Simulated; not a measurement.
Reactions of CH$_{5}$AlOSiTe, SMILES `[TeH]C1[O][AlH][SiH2]1`.

Gas-phase electronic energies from the program, PBE0-D4/def2-TZVP geometries. CCSD(T)/CBS adds triple-zeta CCSD(T) − MP2 to the extrapolated MP2 energy (def2 sets, frozen cores). This one scheme is used for every species. DFT in def2-TZVPP. Elements past krypton have def2 core potentials. For Ge, Te outer-core shells are correlated without core-valence functions, which leaves a few kJ/mol of doubt a bond. Scalar relativity is left out up to krypton.

| reaction | CCSD(T)/CBS(def2) (kJ/mol) |
| --- | --- |
| `[TeH]C1[O][AlH][SiH2]1` + SiH₄ → `[SiH3][TeH]` + `C1[O][AlH][SiH2]1` | ? |
| `[TeH]C1[O][AlH][SiH2]1` + propene → `C=C(C)[TeH]` + `C1[O][AlH][SiH2]1` | 8 |
| `[TeH]C1[O][AlH][SiH2]1` + `[CH3][GeH3]` → `[GeH3][CH2][TeH]` + `C1[O][AlH][SiH2]1` | 16 |
| `[TeH]C1[O][AlH][SiH2]1` + acetylene → `C#C[TeH]` + `C1[O][AlH][SiH2]1` | 6 |
| `[TeH]C1[O][AlH][SiH2]1` + PH₃ → `P[TeH]` + `C1[O][AlH][SiH2]1` | -51 |

Question: Fill in the missing values. (Best estimate.)

Answer: the program gave: `[TeH]C1[O][AlH][SiH2]1` + SiH₄ → `[SiH3][TeH]` + `C1[O][AlH][SiH2]1`: -76.5 kJ/mol.

Largest T1 diagnostic: 0.016, for `C1[O][AlH][SiH2]1`.

Wall-clock times of runs on species here (4 to 10 atoms): PBE0-D4/def2-TZVPP single point (12 runs), 0.4 to 4.9 s each on 2 to 4 threads; PBE0-D4/def2-TZVP vibrational analysis (9 runs), 6 to 84 s each on 2 threads. They ran on various Arm Neoverse and Intel Xeon processors (where recorded). Some hosts were shared, and the program was a development build.
